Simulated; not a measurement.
Input (CCSD(T)/aug-cc-pVDZ):

Input:
```yaml
crystal:
  periodic: [false, false, false]
  atoms:
    - {symbol: C, position_ang: [-0.44991161, 1.39431448, -0.49332290]}
    - {symbol: C, position_ang: [-0.38828975, -0.12300563, -0.34327953]}
    - {symbol: C, position_ang: [-1.71428859, -0.69467731, 0.15517120]}
    - {symbol: C, position_ang: [0.80659337, -0.52212586, 0.55240168]}
    - {symbol: N, position_ang: [2.02396280, -0.08490740, -0.02513007]}
    - {symbol: H, position_ang: [0.56003119, 1.73831203, -0.72661989]}
    - {symbol: H, position_ang: [-0.75924994, 1.85712399, 0.45285797]}
    - {symbol: H, position_ang: [-1.15654925, 1.71191139, -1.27042991]}
    - {symbol: H, position_ang: [-0.16869345, -0.54935201, -1.33076166]}
    - {symbol: H, position_ang: [-1.65690951, -1.78341046, 0.25393514]}
    - {symbol: H, position_ang: [-2.54474858, -0.45703698, -0.52013322]}
    - {symbol: H, position_ang: [-1.96368111, -0.28621460, 1.14116079]}
    - {symbol: H, position_ang: [0.68190076, -1.64211643, 0.70608689]}
    - {symbol: H, position_ang: [0.55129070, -0.10864403, 1.57520187]}
    - {symbol: H, position_ang: [2.76424902, -0.21325514, 0.66878965]}
basis:
  gaussian:
    orbitals: aug-cc-pVDZ
total_charge: -1
magnetization: {spin_polarized: false}
correlation: {method: ccsd_t, electrons: outside_noble_gas}
output: {forces: true}
```

End of the output:

```
cycle  12  -23.75304881 eV  change    1.0e-4 eV  update   1.5e-4
cycle  13  -23.75297569 eV  change    7.3e-5 eV  update   8.9e-5
cycle  14  -23.75295819 eV  change    1.8e-5 eV  update   5.2e-5
cycle  15  -23.75292519 eV  change    3.3e-5 eV  update   3.0e-5
cycle  16  -23.75290904 eV  change    1.6e-5 eV  update   1.9e-5
cycle  17  -23.75290398 eV  change    5.1e-6 eV  update   1.2e-5
cycle  18  -23.75290474 eV  change   -7.6e-7 eV  update   8.5e-6
cycle  19  -23.75290521 eV  change   -4.7e-7 eV  update   6.2e-6
cycle  20  -23.75290511 eV  change    1.0e-7 eV  update   4.3e-6
cycle  21  -23.75290630 eV  change   -1.2e-6 eV  update   2.7e-6
perturbative correction -0.87781974 eV, -0.0322592804 hartree
the calculation of the forces begins
0.95 GiB of device memory are held for the factors and their scratch space
Total energy: -5784.90441765 eV, -212.5913161998 hartree
Atom 0 at    -0.449912     1.394314    -0.493323 Å, force     0.020364    -0.068825     0.016079 eV/Å
Atom 1 at    -0.388290    -0.123006    -0.343280 Å, force     0.038244     0.001096     0.056551 eV/Å
Atom 2 at    -1.714289    -0.694677     0.155171 Å, force     0.100308     0.025490     0.001132 eV/Å
Atom 3 at     0.806593    -0.522126     0.552402 Å, force    -0.796824    -0.356852     0.366962 eV/Å
Atom 4 at     2.023963    -0.084907    -0.025130 Å, force     0.644073     0.349087    -0.566968 eV/Å
Atom 5 at     0.560031     1.738312    -0.726620 Å, force     0.383381     0.200917    -0.141164 eV/Å
Atom 6 at    -0.759250     1.857124     0.452858 Å, force    -0.133341     0.184440     0.423800 eV/Å
Atom 7 at    -1.156549     1.711911    -1.270430 Å, force    -0.293242     0.119888    -0.333584 eV/Å
Atom 8 at    -0.168693    -0.549352    -1.330762 Å, force     0.091699    -0.184123    -0.432248 eV/Å
Atom 9 at    -1.656910    -1.783410     0.253935 Å, force     0.008102    -0.480853     0.033605 eV/Å
Atom 10 at    -2.544749    -0.457037    -0.520133 Å, force    -0.343732     0.106788    -0.300391 eV/Å
Atom 11 at    -1.963681    -0.286215     1.141161 Å, force    -0.105065     0.189753     0.438444 eV/Å
Atom 12 at     0.681901    -1.642116     0.706087 Å, force     0.048450    -0.177540    -0.012798 eV/Å
Atom 13 at     0.551291    -0.108644     1.575202 Å, force     0.007509     0.157623     0.218921 eV/Å
Atom 14 at     2.764249    -0.213255     0.668790 Å, force     0.330074    -0.066889     0.231659 eV/Å
Dipole moment:    -1.363292     0.042560     0.150798 e Å
```

It need not be the lowest isomer of its formula. Whether it binds its extra electron was not tested at this geometry.
